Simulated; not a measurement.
Values are calculated unless marked as measured or tabulated.
Task: Coulomb parameter of the 4f shell of the holmium ion Ho3+ in the model configuration [Xe] 4f8.5 6p1.5, as a second difference U = [E(n + 0.5) + E(n - 0.5) - 2 E(n)] / (0.5)^2 with all orbitals relaxed. "Bare": the charge of the atom changes with n. "Screened": the 6p shell takes up the change at fixed total charge, which measures U(4f,4f) + U(6p,6p) - 2 U(4f,6p). Level of theory: scalar-relativistic Kohn-Sham, r2SCAN, spin-unpolarised, spherical densities, finite nucleus; meta-GGA in the generalised Kohn-Sham scheme; Fermi nuclear charge, rms radius 5.2022 fm (a radial shooting solver on a logarithmic mesh with Libxc functionals). Estimate both.

Result: U(bare) = 21.411 eV, U(screened by 6p) = 10.636 eV, against the Slater integral F0(4f,4f) = 34.479 eV with frozen orbitals.

Cost: 5 timed runs behind this took 0.18 to 0.24 s of wall time each (median 0.2 s), on one thread (processor not recorded).
